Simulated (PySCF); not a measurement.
**Shieldings and the share of exact exchange**

Molecule: SMILES C1C[SiH2]N[SiH2]1, C$_{2}$H$_{9}$NSi$_{2}$.

Geometry:
| atom | x (Å) | y (Å) | z (Å) |
| --- | --- | --- | --- |
| C1 | 0.321 | -1.317 | 0.063 |
| C2 | 1.308 | -0.161 | 0.320 |
| Si3 | 0.571 | 1.422 | -0.412 |
| N4 | -1.121 | 1.016 | -0.273 |
| Si5 | -1.440 | -0.634 | 0.198 |
| H6 | 0.443 | -1.702 | -0.965 |
| H7 | 0.497 | -2.171 | 0.737 |
| H8 | 2.315 | -0.380 | -0.073 |
| H9 | 1.427 | 0.005 | 1.405 |
| H10 | 0.939 | 2.649 | 0.364 |
| H11 | 1.005 | 1.662 | -1.828 |
| H12 | -1.860 | 1.687 | -0.447 |
| H13 | -2.405 | -1.324 | -0.717 |
| H14 | -2.002 | -0.753 | 1.584 |

GIAO shieldings (ppm, equivalent atoms averaged) in PySCF on the PBE0-D3(BJ)/def2-SVP geometry, basis pcSseg-1, gas phase, non-relativistic:

| functional | exact exchange (%) | σ(Si3/Si5) | σ(N4) |
| --- | --- | --- | --- |
| BLYP | 0 | 347.7 | 247.1 |
| BP86 | 0 | 353.7 | 250.8 |
| PBE | 0 | 354.4 | 251.3 |
| PBE0 | 25 | 370.6 | 257.5 |
| mPW1PW91 | 25 | 369.5 | 256.8 |
| BHandHLYP | 50 | 380.8 | 259.5 |
| HF | 100 | 416.4 | 268.3 |

**Question.** Fit each shielding as a line in the percentage of exact exchange.

**Answer.** σ(Si3/Si5) = 352.3 + 0.63 x (rms 2.6 ppm); σ(N4) = 250.6 + 0.18 x (rms 1.7 ppm). The functionals also differ in their semilocal parts, which the line can't hold; Hartree–Fock has no correlation at all.

**Question.** What does the line predict for B3LYP (20 %), and what does the run give?

**Answer.** σ(Si3/Si5): 364.9 predicted, 360.7 computed; σ(N4): 254.2 predicted, 252.8 computed ppm.

Run times: 8 timed runs behind this (inputs of 14 atoms) took 6.7 to 19 s of wall time each (median 16 s), on one thread of Arm Neoverse V1 (where recorded). Of these: HF/pcSseg-1 NMR shielding, 6.7 s; B3LYP/pcSseg-1 NMR shielding, 13 s; BHandHLYP/pcSseg-1 NMR shielding, 15 s; PBE0/pcSseg-1 NMR shielding, 16 s; BLYP/pcSseg-1 NMR shielding, 19 s; PBE/pcSseg-1 NMR shielding, 19 s. Each time covers all that its run computed. Some hosts were shared with other jobs.
